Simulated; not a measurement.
Trend from F3+ to At3+: ionisation energy by Delta-SCF between NIST ground configurations, and size. All-electron calculation, scalar-relativistic Kohn-Sham, PBE, spin-polarised, spherical densities, point nucleus; open shells are filled with parallel spins first (spin-orbit coupling, left out, can overturn this in heavy ions). Program: a radial shooting solver on a logarithmic mesh with Libxc functionals.

species      configuration  IE (eV)  NIST (eV)       kind  -e(HOMO) (eV)  outermost  <r> outermost (bohr)  r at 0.001 e/bohr^3 (bohr)
F3+           [He] 2s2 2p2   87.823      87.18  semi-emp.    75.093 (2p)         2s                 0.887                        2.25
Cl3+          [Ne] 3s2 3p2   53.303       53.2  semi-emp.    46.350 (3p)         3p                  1.51                        3.04
Br3+     [Ar] 3d10 4s2 4p2   46.911      47.78       exp.    40.934 (4p)         4p                  1.76                        3.28
I3+      [Kr] 4d10 5s2 5p2   40.139      40.36       exp.    35.148 (5p)         5p                  2.11                        3.64
At3+              [Hg] 6p2   37.763     39.650  semi-emp.    33.089 (6p)         6p                  2.25                        3.75

Reference values: NIST Atomic Spectra Database (exp. = measured, semi-emp. = semi-empirical, theory = theoretical value adopted there). Open shells are spherical and high-spin; term and fine-structure splittings are not resolved. Spin-orbit splitting is averaged out at the scalar-relativistic level.

Time and hardware: 10 timed runs behind this took 0.06 to 0.33 s of wall time each (median 0.15 s), on one thread (processor not recorded).
